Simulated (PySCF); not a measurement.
Geometry:
```csv
atom,x (Å),y (Å),z (Å)
In1,1.483,-0.069,0.404
C2,1.691,-0.135,2.545
H3,2.450,0.587,2.879
H4,1.993,-1.140,2.873
H5,0.726,0.121,3.004
C6,2.684,-0.493,-1.331
H7,2.074,-0.334,-2.232
H8,3.032,-1.536,-1.312
H9,3.560,0.170,-1.368
S10,-0.112,1.925,-0.191
C11,-1.276,0.698,-0.391
O12,-2.471,1.114,-0.747
C13,-3.523,0.183,-0.941
S14,-0.953,-0.959,-0.157
H15,-4.398,0.776,-1.230
H16,-3.263,-0.534,-1.734
H17,-3.723,-0.372,-0.011
```

PySCF calculation with PBE0-D3(BJ)/def2-SVP structure and shieldings: GIAO KT2/pcSseg-1 (def2-TZVP on In); a single conformation, no solvent, rapidly exchanging positions averaged, scalar relativity only through the core potential.

δ = σ(ref) − σ, references computed at the same level: ¹³C (σref 183.22) and ¹H (σref 31.18) against TMS; ³³S (σref 518.69) vs CS2; ¹⁷O (σref 330.66) against H2O.

```csv
atoms,nucleus,count,δ (ppm)
C11,¹³C,1,215.1
H3/H4/H5/H7/H8/H9,¹H,6,0.36
O12,¹⁷O,1,263.1
S10/S14,³³S,2,?
C2/C6,¹³C,2,?
C13,¹³C,1,59.5
H15/H16/H17,¹H,3,3.96
```

Q: Fill in the missing shifts.

A: 
- C2/C6: -2.2 ppm, carbon bonded to In, 3 H
- S10/S14: 246 ppm, sulfur bonded to C, In

In is described by an effective core potential, so it has no shielding of its own here; spin–orbit effects on the atoms bonded to it, which can be large, are absent, and the values of these neighbours are rough. Shifts are as computed, not scaled to solution data. Of 1211 compounds with measured shifts, 218 miss one by over three times the rms of a fit or turn the order of signals round; such compounds aren't used in these exercises. Unscaled 17O shifts of doubly bonded oxygen tend to come out too high, by tens of ppm or more. Experimental scales use liquid or dissolved standards, which lie at an offset from isolated H2O (liquid H2O: subtract about 36 ppm).

The KT2/pcSseg-1 In:def2-TZVP NMR shielding run behind this (17 atoms in its input) took 2.6 min of wall time on one thread of AMD EPYC, with a peak memory of 1.1 GiB. The host was shared with other jobs.
